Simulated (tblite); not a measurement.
Species: C8H7PS.
Geometry (GFN2-xTB, Å), atoms numbered from 1 in this order:
```
atom  x, y, z in Å
C1     4.8794   -0.4284   -0.5095
C2     3.7202   -0.4509   -0.1859
C3     2.3744   -0.4729    0.1823
P4     1.7193   -1.4653    1.4322
C5     0.0867   -0.8579    1.1830
C6    -0.1287    0.0766    0.2185
C7    -1.4072    0.7073   -0.1391
C8    -2.4339    1.0033    0.9247
C9    -2.6923   -0.0780   -0.0694
S10    1.2715    0.5658   -0.6729
H11    5.8923   -0.4198   -0.7804
H12   -0.7209   -1.2297    1.7944
H13   -1.3198    1.4267   -0.9444
H14   -2.1985    0.7216    1.9395
H15   -2.9879    1.9258    0.8453
H16   -3.4269    0.0910   -0.8417
H17   -2.6346   -1.1032    0.2627
```

All values are computed: GFN2-xTB (tblite) harmonic vibrations without scaling, gas phase. Errors from tens to a few hundred cm⁻¹ against measured bands are possible. One conformer, not necessarily the lowest.

Harmonic wavenumbers (cm⁻¹): 45.8, 95.6, 103.8, 154.8, 170.6, 267.1, 308.7, 333.5, 394.4, 415.8, 422.3, 508.7, 533.6, 584.7, 619.2, 645.9, 700.8, 781.3, 804.5, 862.7, 872.8, 944.2, 947.5, 957.9, 1039.2, 1068.6, 1070.2, 1091.3, 1113.1, 1153.9, 1187.3, 1214.8, 1260.5, 1373.4, 1434.6, 1482.4, 1504.5, 2221.7, 3049.0, 3080.9, 3091.5, 3093.5, 3096.6, 3115.2, 3399.3.

A = 2598, B = 597.7, C = 505.1 MHz; mass 166.001 u (most abundant isotopes); point group Cs, symmetry number 1.

Question: Zero-point energy?

Answer: Half the sum of the wavenumbers: 26309 cm⁻¹ = 75.22 kcal/mol.

Question: Give the ideal-gas entropy at 350 K and 1 bar in the rigid-rotor, harmonic-oscillator model (classical rotation).

Answer: Translation 42.05, rotation 30.87, vibration 33.89: S = 106.8 cal/(mol K).

Question: And Cp and H(350 K) − H(0)?

Answer: Cp = 44.75 cal/(mol K), of which vibrations give 36.80 (their classical limit is 45 R = 89.4); H(350 K) − H(0) = 9.16 kcal/mol without the zero-point energy, 6.38 from vibrations.

Question: What must be added to the electronic energy to get the Gibbs energy at 350 K and 1 bar?

Answer: ZPE + [H(350 K) − H(0)] − T·S = 75.22 + 9.16 − 37.38 = 47.00 kcal/mol.

Question: How do the functions run with temperature in this model?

Answer: 
| T (K) | S (cal/(mol K)) | Cp (cal/(mol K)) | H − H(0) (kcal/mol) | G − H(0) (kcal/mol) | ln q(vib) |
| --- | --- | --- | --- | --- | --- |
| 50 | 60.2 | 12.7 | 0.49 | -2.52 | 0.45 |
| 100 | 70.7 | 18.1 | 1.26 | -5.81 | 1.53 |
| 298.15 | 100.1 | 39.6 | 6.97 | -22.86 | 6.52 |
| 373.15 | 109.7 | 46.9 | 10.22 | -30.73 | 8.49 |
| 500 | 124.9 | 56.8 | 16.83 | -45.63 | 11.80 |
| 750 | 150.6 | 69.3 | 32.75 | -80.17 | 18.05 |
| 1000 | 171.6 | 77.0 | 51.11 | -120.53 | 23.76 |

q(vib) and H(0) count from the zero-point level.

Hindered rotation and anharmonicity are outside this model. Other conformers, if any are populated, would add a mixing term that is left out.

On one thread of an Arm Neoverse V2, no GPU (shared host), this took 0.63 s. The figure is for the frequency step alone.
